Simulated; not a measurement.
Fm41+, 59 electrons, occupied as [Kr] 4d10 4f13.

Calculated with a radial shooting solver on a logarithmic mesh with Libxc functionals: scalar-relativistic Kohn-Sham, exchange-only LDA, spin-polarised, spherical densities, point nucleus; open shells are filled with parallel spins first (spin-orbit coupling, left out, can overturn this in heavy ions).

Energy parts (eV):
part                   energy
total              -919785.19
kinetic            1134994.54
electron-nucleus  -2284557.98
Hartree             242451.06
exchange            -12672.81

Orbitals (lengths in bohr, moments of r in powers of bohr):
| orbital | occ. | eigenvalue (eV) | <r> |
|---|---|---|---|
| 1s up | 1 | -144410.3 | 0.01197 |
| 1s down | 1 | -144410.3 | 0.01197 |
| 2s up | 1 | -29109.65 | 0.05021 |
| 2s down | 1 | -29109.55 | 0.05021 |
| 2p up | 3 | -23639.73 | 0.04810 |
| 2p down | 3 | -23639.64 | 0.04810 |
| 3s up | 1 | -8613.123 | 0.1297 |
| 3s down | 1 | -8611.621 | 0.1297 |
| 3p up | 3 | -7122.746 | 0.1360 |
| 3p down | 3 | -7121.114 | 0.1360 |
| 3d up | 5 | -6011.669 | 0.1242 |
| 3d down | 5 | -6010.356 | 0.1241 |
| 4s up | 1 | -3303.140 | 0.2750 |
| 4s down | 1 | -3300.952 | 0.2751 |
| 4p up | 3 | -2807.607 | 0.2982 |
| 4p down | 3 | -2805.591 | 0.2983 |
| 4d up | 5 | -2378.392 | 0.3045 |
| 4d down | 5 | -2376.412 | 0.3046 |
| 4f up | 7 | -1954.617 | 0.2881 |
| 4f down | 6 | -1952.351 | 0.2882 |

The highest occupied level is 4f down at -1952.4 eV. Spin moment in Bohr magnetons: 1.

Time and hardware: the run behind this took 0.24 s on one thread (processor not recorded).
